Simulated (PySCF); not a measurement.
Converging SiAt in the basis (PBE0)

PySCF, UKS reference; doublet, unpaired electrons π ↑; De to Si + At without counterpoise correction.

```tsv
basis	relativity	functions	Re (Å)	ωe (cm⁻¹)	De (eV)	μ (D)
cc-pV(D+d)Z/cc-pVDZ-PP	scalar-relativistic core potentials	46	2.551	333	3.01	-0.40
def2-SVPD	scalar-relativistic core potentials	59	2.557	329	3.01	-0.42
aug-cc-pV(D+d)Z/aug-cc-pVDZ-PP	scalar-relativistic core potentials	64	2.552	331	3.01	-0.37
def2-TZVPP	scalar-relativistic core potentials	92	2.535	335	3.06	-0.31
```

Question: How does each smaller set differ from the one with most functions, def2-TZVPP?

Answer: cc-pV(D+d)Z/cc-pVDZ-PP: +1.6 pm, -0.6 % in ωe, -0.05 eV in De; def2-SVPD: +2.2 pm, -1.8 % in ωe, -0.05 eV in De; aug-cc-pV(D+d)Z/aug-cc-pVDZ-PP: +1.7 pm, -1.2 % in ωe, -0.05 eV in De. All at PBE0; the set with most functions is neither the basis-set limit nor always the best.

A positive dipole means Si(−)At(+). These are scalar-relativistic numbers at best; spin–orbit coupling would shift them, the dissociation energy most. The state was picked by a PBE0 search and need not be the measured ground state.
